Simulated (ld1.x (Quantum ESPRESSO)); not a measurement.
## Building the PAW potential for chlorine (Cl) (BP86, scalar-relativistic).

ld1.x (Quantum ESPRESSO) 7.5 input, shortened:

```
&input
   title='Cl', zed=17., rel=1, dft='BP', iswitch=3,
   config='[Ne] 3s2 3p5 3d-2'
 /
 &inputp
   pseudotype=3, lpaw=.true., tm=.true., lloc=-1, rcloc=1.05,
   nlcc=.true., new_core_ps=.true., rcore=1.18,
   which_augfun='PSQ', rmatch_augfun=0.95
 /
6
3S  1  0   2.00   0.00  1.00  1.25  0.0
3S  1  0   0.00   3.10  1.00  1.25  0.0
3P  2  1   5.00   0.00  0.90  1.15  0.0
3P  2  1   0.00  -0.10  0.90  1.15  0.0
3D  3  2  -2.00   0.05  0.95  1.20  0.0
3D  3  2  -2.00   2.55  0.95  1.20  0.0
 &test
   configts(1)='3s2 3p5'
 /
```

Calculated quality:

| Item | Value |
| --- | --- |
| Cutoffs needed | 30 Ry and 60 Ry (the cutoffs (Ry, on a coarse ladder) from which the occupation-weighted sum of valence levels, in a spherical-Bessel basis at the reference potential, stays within 10 and 1 mRy of its value at 400 Ry) |
| Ghost test | no extra level below or beside the all-electron valence levels (s, p, d, f tested) (spherical-Bessel basis up to 400 Ry, 20 bohr box) |
| Largest excitation error | -85 meV (all-electron minus pseudo) for 3s2 3p1, out of 7 test configurations |
| Lowest eigenvalue of the overlap operator | 0.46 (s channel) |
| Density cutoff estimated by the generator | 581 Ry |

Generation and tests took about 1.4 s on one core of a shared server CPU.
